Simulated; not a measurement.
Values are calculated unless marked as measured or tabulated.
Species: Ag45+. Configuration: 1s1.75 2p0.25 (fractional occupations, a model configuration).

Level of theory: Dirac Kohn-Sham, PBE, spin-unpolarised, spherical densities, finite nucleus; open shells fill j = l - 1/2 first; Fermi nuclear charge, rms radius 4.5454 fm (a radial shooting solver on a logarithmic mesh with Libxc functionals).

Energy parts (eV):
total: -55487.045
kinetic: 59073.860
electron-nucleus: -115261.189
Hartree: 1421.137
exchange-correlation: -720.853

Orbitals (lengths in bohr, moments of r in powers of bohr; r(90%) holds 90 % of the orbital's charge):
orbital,occ.,eigenvalue (eV),r(90%),<1/r>
1s1/2,1.75,-29962.56,0.0553,49.74
2p1/2,0.25,-7303.579,0.168,12.35
2p3/2,0,-7084.771,0.173,11.61

The highest occupied level is 2p1/2 at -7303.6 eV. The density falls to 0.001 e/bohr^3 at r = 0.36 bohr.

Cost: the run behind this needed 0.03 s on one thread (processor not recorded).
